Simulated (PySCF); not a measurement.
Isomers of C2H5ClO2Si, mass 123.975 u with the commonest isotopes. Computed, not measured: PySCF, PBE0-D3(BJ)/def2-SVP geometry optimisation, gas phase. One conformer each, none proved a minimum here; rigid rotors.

Question: Order these by radius of gyration √(Σ m r²/M), largest first.
A. `[OH:1][Si@@H:2]1[O:3][CH2:4][C@H:5]1[Cl:6]` with H–O1–Si2–O3 42°
B. `[CH3:1][C:2](=[O:3])[O:4][SiH2:5][Cl:6]` with C1–C2–O4–Si5 180°, C2–O4–Si5–Cl6 180°
C. `[OH:1][Si@@H:2]1[O:3][CH2:4][C@@H:5]1[Cl:6]` with H–O1–Si2–O3 66°

Answer: B (2.055 Å), A (1.845 Å), C (1.719 Å).

Question: Order these by rotational constant A, largest first.
A. `[OH:1][Si@@H:2]1[O:3][CH2:4][C@H:5]1[Cl:6]` with H–O1–Si2–O3 42°
B. `[OH:1][Si@@H:2]1[O:3][CH2:4][C@@H:5]1[Cl:6]` with H–O1–Si2–O3 66°
C. `[CH3:1][C:2](=[O:3])[O:4][SiH2:5][Cl:6]` with C1–C2–O4–Si5 180°, C2–O4–Si5–Cl6 180°

Answer: C (6772 MHz), A (4222 MHz), B (3352 MHz).

Question: Order these by rotational constant B, smallest first.
A. `[OH:1][Si@@H:2]1[O:3][CH2:4][C@H:5]1[Cl:6]` with H–O1–Si2–O3 42°
B. `[OH:1][Si@@H:2]1[O:3][CH2:4][C@@H:5]1[Cl:6]` with H–O1–Si2–O3 66°
C. `[CH3:1][C:2](=[O:3])[O:4][SiH2:5][Cl:6]` with C1–C2–O4–Si5 180°, C2–O4–Si5–Cl6 180°

Answer: C (1114 MHz), A (1560 MHz), B (2099 MHz).

```tsv
SMILES	point group	Ia (u·Å²)	Ib (u·Å²)	Ic (u·Å²)	κ	μa (D)	μb (D)	μc (D)
CC(=O)O[SiH2]Cl	Cs	74.63	453.57	518.75	-0.95	1.20	1.02	0.01
O[Si@@H]1OC[C@@H]1Cl	C1	150.79	240.80	341.32	-0.34	1.01	0.81	1.02
O[Si@@H]1OC[C@H]1Cl	C1	119.69	324.02	400.17	-0.80	0.58	0.37	2.17
```

Time and hardware: 3 timed runs behind this (PBE0-D3(BJ)/def2-SVP geometry optimisation; inputs of 11 atoms) needed 20 to 60 s of wall time each, on one thread of various Arm Neoverse and Intel Xeon processors. The hosts were shared, so the times are rough.
